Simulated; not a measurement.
Molecule: methyl (Z)-3-fluoroprop-2-enoate, C₄H₅FO₂ (charge 0, singlet). 
Coordinates optimised at B3LYP-D3(BJ)/def2-TZVP:
SMILES: COC(=O)/C=C\F
```xyz
12

C     -2.2777    -0.3477    -0.4841
O     -0.8545    -0.1627    -0.4673
C     -0.3126     0.0437     0.7441
O     -0.9522     0.0770     1.7690
C      1.1498     0.2288     0.7162
C      1.9767     0.2180    -0.3228
F      1.6079     0.0278    -1.5875
H     -2.5372    -0.4989    -1.5278
H     -2.7811     0.5323    -0.0855
H     -2.5561    -1.2162     0.1117
H      1.5933     0.3954     1.6873
H      3.0458     0.3658    -0.2322
```
Charge 0, spin multiplicity 1.

Wanted: atomisation energy (electronic, to ground-state atoms); the coupled-cluster value holds the core correlation from cc-pwCVTZ, in kJ/mol. Valence correlation only, unless marked. Open shells are spin-unrestricted. No spin-orbit coupling. No relativistic terms. Basis-set limits of correlation are two-point, X^-3; Hartree-Fock from the larger set.

Level to compare with: CCSD(T)/CBS(cc-pVTZ,cc-pVQZ) plus the core term, 5201.8 kJ/mol. It is a level with limits of its own, and the differences hold the functionals' basis error too.

Q: Rank these functionals by how close they come to CCSD(T)/CBS(cc-pVTZ,cc-pVQZ), closest first: wB97X-V/def2-TZVPD; r2SCAN/def2-TZVPD; revPBE/def2-TZVPD; r2SCANh/def2-TZVPD.

A: wB97X-V/def2-TZVPD (range-separated hybrid with VV10, 5196.5 kJ/mol, difference -5.3), r2SCAN/def2-TZVPD (meta-GGA, 5222.1 kJ/mol, difference 20.3), r2SCANh/def2-TZVPD (hybrid meta-GGA, 5165.7 kJ/mol, difference -36.1), revPBE/def2-TZVPD (GGA, 5160.3 kJ/mol, difference -41.5)
